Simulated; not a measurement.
All-electron atom: U14+ in [Xe] 4f14 5d10. Method: Dirac Kohn-Sham, exchange-only PBE, spin-unpolarised, spherical densities, finite nucleus; Fermi nuclear charge, rms radius 5.8571 fm; computed with a radial shooting solver on a logarithmic mesh with Libxc functionals.

Normalised radial functions P(r) = r R(r) (large component), r in bohr:

| r | 5d3/2 |
|---|---|
| 0.0007179 | 0.0000 |
| 0.0009349 | 0.0001 |
| 0.001227 | 0.0001 |
| 0.001611 | 0.0002 |
| 0.002114 | 0.0004 |
| 0.002753 | 0.0007 |
| 0.003613 | 0.0013 |
| 0.004743 | 0.0024 |
| 0.006225 | 0.0046 |
| 0.008106 | 0.0086 |
| 0.01064 | 0.0163 |
| 0.01397 | 0.0306 |
| 0.01833 | 0.0563 |
| 0.02387 | 0.0986 |
| 0.03133 | 0.1679 |
| 0.04113 | 0.2675 |
| 0.05398 | 0.3881 |
| 0.07029 | 0.4888 |
| 0.09226 | 0.5002 |
| 0.1211 | 0.3253 |
| 0.159 | -0.0649 |
| 0.207 | -0.5126 |
| 0.2717 | -0.7291 |
| 0.3566 | -0.4182 |
| 0.4681 | 0.3408 |
| 0.6095 | 1.0547 |
| 0.8 | 1.2890 |
| 1.05 | 0.9631 |
| 1.378 | 0.4574 |
| 1.795 | 0.1352 |
| 2.356 | 0.0199 |

5d3/2: eigenvalue -318.02 eV, 2 radial nodes at r = 0.153, 0.419 bohr, <r> = 0.831 bohr, 90 % of the charge inside 1.19 bohr.

The run behind this took 0.16 s (wall time) on one thread (processor not recorded).
